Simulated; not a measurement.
The numbers below are computed, except where a source is named.
Ionisation ladder of strontium, from Sr XXIII to Sr XXXVIII. Each ion is in the ground configuration listed by NIST, and IE = E(next ion) - E(this ion), with E = 0 for the bare nucleus. Level of theory: Dirac Kohn-Sham, PBE, spin-unpolarised, spherical densities, point nucleus; open shells are shared between the two j in proportion to 2j + 1 (a radial shooting solver on a logarithmic mesh with Libxc functionals).

species     configuration  E (hartree)  IE, Delta-SCF (eV)  IE, NIST (eV)       kind  error (eV)
Sr XXIII     [Ne] 3s2 3p4  -2879.77389              1045.9           1038  semi-emp.        +7.9
Sr XXIV      [Ne] 3s2 3p3  -2841.33808              1100.1           1105  semi-emp.        -4.9
Sr XXV       [Ne] 3s2 3p2  -2800.90852              1154.9           1165  semi-emp.       -10.1
Sr XXVI      [Ne] 3s2 3p1  -2758.46669              1210.0           1211  semi-emp.        -1.0
Sr XXVII         [Ne] 3s2  -2713.99957              1335.8           1333  semi-emp.        +2.4
Sr XXVIII        [Ne] 3s1  -2664.91003              1389.0         1387.2  semi-emp.        +1.8
Sr XXIX              [Ne]  -2613.86408              3370.8           3345  semi-emp.       +26.1
Sr XXX       [He] 2s2 2p5  -2489.99000              3528.7           3497  semi-emp.       +31.7
Sr XXXI      [He] 2s2 2p4  -2360.31107              3688.9           3664  semi-emp.       +24.9
Sr XXXII     [He] 2s2 2p3  -2224.74480              3851.2           3830  semi-emp.       +21.2
Sr XXXIII    [He] 2s2 2p2  -2083.21760              4015.0           4053  semi-emp.       -38.0
Sr XXXIV     [He] 2s2 2p1  -1935.66875              4180.0           4232  semi-emp.       -52.0
Sr XXXV          [He] 2s2  -1782.05656              4475.9           4465  semi-emp.       +10.9
Sr XXXVI         [He] 2s1  -1617.57150              4610.0         4612.4     theory        -2.4
Sr XXXVII            [He]  -1448.15787             19427.6        19345.6     theory       +82.0
Sr XXXVIII            1s1   -734.20543             19978.7        20025.3     theory       -46.5

Reference values: NIST Atomic Spectra Database (exp. = measured, semi-emp. = semi-empirical, theory = theoretical value adopted there). Errors are taken from the NIST values before rounding. The ionisation energy per charge of the ion left behind rises most, in proportion, at Sr XXXVII ([He]), from 128.05 to 525.07 eV. Against the entries that are not theoretical the mean signed error is +0.1 % and the largest -1.2 %. Spin polarisation and multiplet splitting are left out, so open shells lie too high by an amount that depends on their filling. Sharing an open shell by 2j + 1 raises it above the true ground level by a part of the spin-orbit splitting, which enters the differences from NIST.

Beside tabulated values, note that spin-unpolarised runs miss the spin-polarisation part of the exchange energy of open shells.

Timing: 16 timed runs behind this took 0.01 to 0.08 s of wall time each (median 0.05 s), on one thread (processor not recorded).
